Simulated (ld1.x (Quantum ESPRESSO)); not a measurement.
# Building the TM potential for gold (PBE, fully relativistic).

Input for ld1.x (Quantum ESPRESSO) 7.5:

```
&input
   title='Au', zed=79., rel=2, dft='PBE', iswitch=3,
   config='[Xe] 4f14 5d10 6s1 6p0', rel_dist='average',
   nld=5, rlderiv=2.55, eminld=-6.0, emaxld=5.0, deld=0.02
 /
 &inputp
   pseudotype=2, tm=.true., lloc=0,
   nlcc=.true., rcore=0.95,
   file_pseudopw='Au.UPF', file_wfcaegen='ae.wfc', file_wfcncgen='nc.wfc', file_beta='beta', file_chi='chi'
 /
3
5P  2  1   6.00   0.00  1.05  1.05  0.0
5D  3  2  10.00   0.00  1.60  1.60  0.0
6S  1  0   1.00   0.00  2.35  2.35  0.0
 &test
   configts(1)='5p6 5d10 6s1 6p0'
 /
```

Command:

```bash
ld1.x < Au.in > Au.out
```

Resulting log (shortened: banner, matrices, multipoles, cross overlaps and the repeated all-electron block are left out):

```
Program LD1 v.7.5
 state nlj           5           2   1.5000000000000000       not converged
 state nlj           5           2   2.5000000000000000       not converged
 state nlj           5           1  0.50000000000000000       not converged
 state nlj           5           1   1.5000000000000000       not converged
 state nlj           4           3   2.5000000000000000       not converged
 state nlj           4           3   3.5000000000000000       not converged
 state nlj           5           2   1.5000000000000000       not converged
 state nlj           5           2   2.5000000000000000       not converged
 state nlj           6           0  0.50000000000000000       not converged
 state nlj           6           1  0.50000000000000000       not converged
 state nlj           6           1   1.5000000000000000       not converged
 classical turning point too close to mesh           6           1           1
 classical turning point too close to mesh           6           1          -2
     --------------------------- All-electron run ----------------------------

     Au
     dirac relativistic calculation

     atomic number is 79.00
     dft =PBE   lsd =0 sic =0 latt =0  beta=0.20 tr2=1.0E-14
     Exchange-correlation= PBE
                           (   1   4   3   4   0   0   0)
     mesh =1279 r(mesh) = 100.03820 a.u. xmin = -7.00 dx = 0.01250
     1 Ry =  13.60569312 eV, c = 137.03599908

     n l j   nl                  e(Ry)          e(Ha)          e(eV)
     Spin orbit split results
     1 0 0.5 1S 1( 2.00)     -5928.1445     -2964.0723    -80656.5149
     2 0 0.5 2S 1( 2.00)     -1045.0861      -522.5431    -14219.1209
     2 1 0.5 2P 1( 2.00)     -1002.0067      -501.0034    -13632.9957
     2 1 1.5 2P 1( 4.00)      -867.0696      -433.5348    -11797.0835
     3 0 0.5 3S 1( 2.00)      -246.6382      -123.3191     -3355.6834
     3 1 0.5 3P 1( 2.00)      -227.3068      -113.6534     -3092.6671
     3 1 1.5 3P 1( 4.00)      -197.5295       -98.7648     -2687.5258
     4 0 0.5 4S 1( 2.00)       -53.5305       -26.7653      -728.3202
     4 1 0.5 4P 1( 2.00)       -45.2909       -22.6455      -616.2144
     4 1 1.5 4P 1( 4.00)       -38.1505       -19.0753      -519.0642
     3 2 1.5 3D 1( 4.00)      -165.5082       -82.7541     -2251.8534
     3 2 2.5 3D 1( 6.00)      -159.1098       -79.5549     -2164.7998
     5 0 0.5 5S 1( 2.00)        -7.9458        -3.9729      -108.1082
     5 1 0.5 5P 1( 2.00)        -5.2786        -2.6393       -71.8187
     5 1 1.5 5P 1( 4.00)        -4.0678        -2.0339       -55.3458
     4 2 1.5 4D 1( 4.00)       -24.6898       -12.3449      -335.9221
     4 2 2.5 4D 1( 6.00)       -23.3603       -11.6802      -317.8337
     4 3 2.5 4F 1( 6.00)        -6.1019        -3.0510       -83.0210
     4 3 3.5 4F 1( 8.00)        -5.8218        -2.9109       -79.2100
     5 2 1.5 5D 1( 4.00)        -0.5760        -0.2880        -7.8366
     5 2 2.5 5D 1( 6.00)        -0.4639        -0.2319        -6.3111
     6 0 0.5 6S 1( 1.00)        -0.4248        -0.2124        -5.7801
     6 1 0.5 6P 1( 0.00)        -0.0849        -0.0425        -1.1552
     6 1 1.5 6P 1( 0.00)        -0.0488        -0.0244        -0.6637
     Averaged results
     1 0     1S 1( 2.00)     -5928.1445     -2964.0723    -80656.5149
     2 0     2S 1( 2.00)     -1045.0861      -522.5431    -14219.1209
     2 1     2P 1( 6.00)      -912.0487      -456.0243    -12409.0542
     3 0     3S 1( 2.00)      -246.6382      -123.3191     -3355.6834
     3 1     3P 1( 6.00)      -207.4553      -103.7276     -2822.5729
     4 0     4S 1( 2.00)       -53.5305       -26.7653      -728.3202
     4 1     4P 1( 6.00)       -40.5306       -20.2653      -551.4476
     3 2     3D 1(10.00)      -161.6692       -80.8346     -2199.6212
     5 0     5S 1( 2.00)        -7.9458        -3.9729      -108.1082
     5 1     5P 1( 6.00)        -4.4714        -2.2357       -60.8368
     4 2     4D 1(10.00)       -23.8921       -11.9461      -325.0691
     4 3     4F 1(14.00)        -5.9419        -2.9709       -80.8433
     5 2     5D 1(10.00)        -0.5087        -0.2544        -6.9213
     6 0     6S 1( 1.00)        -0.4248        -0.2124        -5.7801
     6 1     6P 1( 0.00)        -0.0608        -0.0304        -0.8276

     final scf error:  3.9E-15 reached in  49 iterations

     Etot =  -38096.206402 Ry,  -19048.103201 Ha, -518325.293454 eV

     Ekin =   43785.087880 Ry,   21892.543940 Ha,  595726.469065 eV
     Encl =  -95978.078302 Ry,  -47989.039151 Ha,-1305848.279917 eV
     Eh   =   14827.795615 Ry,    7413.897808 Ha,  201742.436829 eV
     Exc  =    -731.011595 Ry,    -365.505797 Ha,   -9945.919430 eV

     normalization and overlap integrals

     s(1S/1S) =  1.000000  <r> =   0.0169  <r2> =    0.0004  r(max) =   0.0104
     s(2S/2S) =  1.000000  <r> =   0.0704  <r2> =    0.0059  r(max) =   0.0604
     s(2P/2P) =  1.000000  <r> =   0.0580  <r2> =    0.0042  r(max) =   0.0447
     s(2P/2P) =  1.000000  <r> =   0.0665  <r2> =    0.0054  r(max) =   0.0520
     s(3S/3S) =  1.000000  <r> =   0.1833  <r2> =    0.0386  r(max) =   0.1704
     s(3P/3P) =  1.000000  <r> =   0.1736  <r2> =    0.0352  r(max) =   0.1581
     s(3P/3P) =  1.000000  <r> =   0.1893  <r2> =    0.0416  r(max) =   0.1726
     s(4S/4S) =  1.000000  <r> =   0.4069  <r2> =    0.1870  r(max) =   0.3841
     s(4P/4P) =  1.000000  <r> =   0.4094  <r2> =    0.1909  r(max) =   0.3793
     s(4P/4P) =  1.000000  <r> =   0.4434  <r2> =    0.2236  r(max) =   0.4140
     s(3D/3D) =  1.000000  <r> =   0.1648  <r2> =    0.0319  r(max) =   0.1361
     s(3D/3D) =  1.000000  <r> =   0.1696  <r2> =    0.0336  r(max) =   0.1395
     s(5S/5S) =  1.000000  <r> =   0.9279  <r2> =    0.9667  r(max) =   0.8441
     s(5P/5P) =  1.000000  <r> =   1.0041  <r2> =    1.1406  r(max) =   0.8986
     s(5P/5P) =  1.000000  <r> =   1.1038  <r2> =    1.3808  r(max) =   0.9807
     s(4D/4D) =  1.000000  <r> =   0.4519  <r2> =    0.2362  r(max) =   0.4038
     s(4D/4D) =  1.000000  <r> =   0.4631  <r2> =    0.2479  r(max) =   0.4140
     s(4F/4F) =  1.000000  <r> =   0.4953  <r2> =    0.2974  r(max) =   0.3746
     s(4F/4F) =  1.000000  <r> =   0.5023  <r2> =    0.3060  r(max) =   0.3793
     s(5D/5D) =  1.000000  <r> =   1.5707  <r2> =    2.9799  r(max) =   1.1979
     s(5D/5D) =  1.000000  <r> =   1.6569  <r2> =    3.3460  r(max) =   1.2282
     s(6S/6S) =  1.000000  <r> =   2.8669  <r2> =    9.5073  r(max) =   2.3234
     s(6P/6P) =  1.000000  <r> =   4.4433  <r2> =   23.9471  r(max) =   3.2157
     s(6P/6P) =  1.000000  <r> =   5.3237  <r2> =   34.6520  r(max) =   3.8789

     ------------------------ End of All-electron run ------------------------

     --------------------- Generating NC pseudopotential ---------------------

      Generating local pot.: lloc=0, matching radius rcloc =   2.3500

      Computing core charge for nlcc:

       r > 0.96 : true rho core
       r < 0.96 : rho core = a sin(br)/r    a=  16.22  b=   2.77

      Integrated core pseudo-charge :   7.54

     Fully relativistic calculation: |psi|^2

     Wfc 5P LC norm =  0.99950042 SC norm =  0.00049956 missing  0.00000002

     Wfc 5P LC norm =  0.99958008 SC norm =  0.00041981 missing  0.00000010

     Wfc 5D LC norm =  0.99978158 SC norm =  0.00021838 missing  0.00000004

     Wfc 5D LC norm =  0.99980112 SC norm =  0.00019609 missing  0.00000279

      Wfc   5P  rcut= 1.057  Using Troullier-Martins method

      Wfc   5P  rcut= 1.057  Using Troullier-Martins method

      Wfc   5D  rcut= 1.617  Using Troullier-Martins method

      Wfc   5D  rcut= 1.617  Using Troullier-Martins method

     ------------------- End of pseudopotential generation -------------------

 state nlj           5           2   1.5000000000000000       not converged
 state nlj           5           2   2.5000000000000000       not converged
 state nlj           5           1  0.50000000000000000       not converged
 state nlj           5           1   1.5000000000000000       not converged
 state nlj           4           3   2.5000000000000000       not converged
 state nlj           4           3   3.5000000000000000       not converged
 state nlj           5           2   1.5000000000000000       not converged
 state nlj           5           2   2.5000000000000000       not converged
 state nlj           6           0  0.50000000000000000       not converged
 state nlj           6           1  0.50000000000000000       not converged
 state nlj           6           1   1.5000000000000000       not converged
 classical turning point too close to mesh           6           1           1
 classical turning point too close to mesh           6           1          -2
     Computing logarithmic derivative in   2.55186
     Computing logarithmic derivative in   2.55186
     Computing the partial wave expansion
       no projector for channel:   0
     R is outside the sphere for l=    1 j= 0.50
     R is outside the sphere for l=    1 j= 1.50
     R is outside the sphere for l=    2 j= 1.50
     R is outside the sphere for l=    2 j= 2.50

     ---------------------- Testing the pseudopotential ----------------------

     Au
     dirac relativistic calculation

     atomic number is 79.00   valence charge is 17.00
     dft =PBE   lsd =0 sic =0 latt =0  beta=0.20 tr2=1.0E-14
     mesh =1279 r(mesh) = 100.03820 xmin = -7.00 dx = 0.01250

     n l  j  nl             e AE (Ry)       e PS (Ry)    De AE-PS (Ry)
     2 1 0.5 5P   1( 2.00)       -5.27858       -5.27858        0.00000
     2 1 1.5 5P   1( 4.00)       -4.06784       -4.06800        0.00016
     3 2 1.5 5D   1( 4.00)       -0.57598       -0.57596       -0.00001
     3 2 2.5 5D   1( 6.00)       -0.46386       -0.46388        0.00002
     1 0 0.5 6S   1( 1.00)       -0.42483       -0.42483        0.00000
     3 1 0.5 6P   1( 0.00)       -0.08491       -0.04358       -0.04132  !
     3 1 1.5 6P   1( 0.00)       -0.04878       -0.03028       -0.01850  !

     eps = 3.4E-15  iter = 11

     Etot =  -38096.206402 Ry,  -19048.103201 Ha, -518325.293454 eV
     Etotps =  -219.221400 Ry,    -109.610700 Ha,   -2982.659096 eV

     Ekin =      79.665325 Ry,      39.832662 Ha,    1083.901960 eV
     Encl =    -312.343926 Ry,    -156.171963 Ha,   -4249.655602 eV
     Ehrt =     177.901231 Ry,      88.950615 Ha,    2420.469551 eV
     Ecxc =     -39.702810 Ry,     -19.851405 Ha,    -540.184251 eV
     (Ecc =     -13.675053 Ry,      -6.837526 Ha,    -186.058572 eV)
     Epseu=    -124.741220 Ry,     -62.370610 Ha,   -1697.190754 eV

     ---------------------- End of pseudopotential test ----------------------
```

Generation and configuration tests took about 4.2 s on one core of a shared server CPU.
